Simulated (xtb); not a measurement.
NO, charge +1, singlet, from a rough starting geometry (a state made from the parent by changing its charge); GFN2-xTB (xtb).

Input for xtb:
```
$ xtb mol.xyz --gfn 2 --chrg 1 --opt vtight --json

# file mol.xyz
2

N      0.04249327     0.05818450    -0.58677988
O     -0.02099462     0.00423798     0.55962636
```

The log (banner, timings and long lists left out):

```
   ID    Z sym.   atoms
    1    7 N      1
    2    8 O      2

           -------------------------------------------------
          |                Calculation Setup                |
           -------------------------------------------------

           -------------------------------------------------
          |                 G F N 2 - x T B                 |
           -------------------------------------------------

          ...................................................
          :                      SETUP                      :
          :.................................................:
          :  # basis functions                   8          :
          :  # atomic orbitals                   8          :
          :  # shells                            4          :
          :  # electrons                        10          :
          :  max. iterations                   250          :
          :  Hamiltonian                  GFN2-xTB          :
          :  restarted?                      false          :
          :  GBSA solvation                  false          :
          :  PC potential                    false          :
          :  electronic temp.          300.0000000     K    :
          :  accuracy                    1.0000000          :
          :  -> integral cutoff          0.2500000E+02      :
          :  -> integral neglect         0.1000000E-07      :
          :  -> SCF convergence          0.1000000E-05 Eh   :
          :  -> wf. convergence          0.1000000E-03 e    :
          :  Broyden damping             0.4000000          :
          :  net charge                          1          :
          :  unpaired electrons                  0          :
          ...................................................

 iter      E             dE          RMSdq      gap      omega  full diag
   1     -6.2753085 -0.627531E+01  0.112E+01    4.68       0.0  T
   2     -6.2966247 -0.213163E-01  0.542E+00    4.59       1.0  T
   3     -6.2996671 -0.304241E-02  0.330E+00    4.20       1.0  T
   4     -6.3020615 -0.239434E-02  0.322E-01    4.04       1.0  T
   5     -6.3020638 -0.228838E-05  0.608E-02    4.07       1.2  T
   6     -6.3020639 -0.162276E-06  0.163E-02    4.06       4.3  T
   7     -6.3020639 -0.194916E-07  0.118E-03    4.06      60.1  T
   8     -6.3020639 -0.133510E-08  0.384E-05    4.06    1842.4  T
   9     -6.3020639 -0.319744E-13  0.710E-06    4.06    9957.5  T

[...]
         :: total energy              -6.271098418272 Eh    ::
 * total energy  :    -6.2710984 Eh     change       -0.8881784E-14 Eh
 * total energy  :    -6.2929391 Eh     change       -0.2184070E-01 Eh
 * total energy  :    -6.2929801 Eh     change       -0.4101376E-04 Eh
 * total energy  :    -6.2929904 Eh     change       -0.1029552E-04 Eh
 * total energy  :    -6.2929904 Eh     change       -0.2077737E-08 Eh
   *** GEOMETRY OPTIMIZATION CONVERGED AFTER 5 ITERATIONS ***
         :: total energy              -6.292990427544 Eh    ::
[...]
         2        2.0000           -1.0714023             -29.1543
         3        2.0000           -1.0675704             -29.0501
         4        2.0000           -1.0675704             -29.0501
         5        2.0000           -0.8901765             -24.2229 (HOMO)
         6                         -0.7121175             -19.3777 (LUMO)
         7                         -0.7121175             -19.3777
         8                          0.4844759              13.1833
      -------------------------------------------------------------
                  HL-Gap            0.1780590 Eh            4.8452 eV
             Fermi-level           -0.8011470 Eh          -21.8003 eV

     #   Z          covCN         q      C6AA      α(0)
     1   7 N        0.923     0.596    12.948     5.200
     2   8 O        0.923     0.404    10.640     4.374

 Mol. C6AA /au·bohr⁶  :         46.996132
 Mol. C8AA /au·bohr⁸  :        994.270294
 Mol. α(0) /au        :          9.573952

Wiberg/Mayer (AO) data.
largest (>0.10) Wiberg bond orders for each atom

 ---------------------------------------------------------------------------
     #   Z sym  total        # sym  WBO       # sym  WBO       # sym  WBO
 ---------------------------------------------------------------------------
     1   7 N    2.880 --     2 O    2.880
     2   8 O    2.880 --     1 N    2.880
 ---------------------------------------------------------------------------

Topologies differ in total number of bonds
Writing topology from bond orders to xtbtopo.mol

molecular dipole:
                 x           y           z       tot (Debye)
 q only:        0.031       0.068      -0.215
   full:        0.018       0.057       0.015       0.157
molecular quadrupole (traceless):
                xx          xy          yy          xz          yz          zz
 q only:       -0.496       0.007      -0.492      -0.089      -0.089       0.988
  q+dip:       -0.253       0.004      -0.249      -0.042      -0.034       0.503
   full:        0.382      -0.001       0.388       0.064       0.056      -0.770

optimized geometry written to: xtbopt.xyz

           -------------------------------------------------
          | TOTAL ENERGY               -6.292990427544 Eh   |
          | GRADIENT NORM               0.000069796313 Eh/α |
          | HOMO-LUMO GAP               4.845231986374 eV   |
           -------------------------------------------------

normal termination of xtb
```
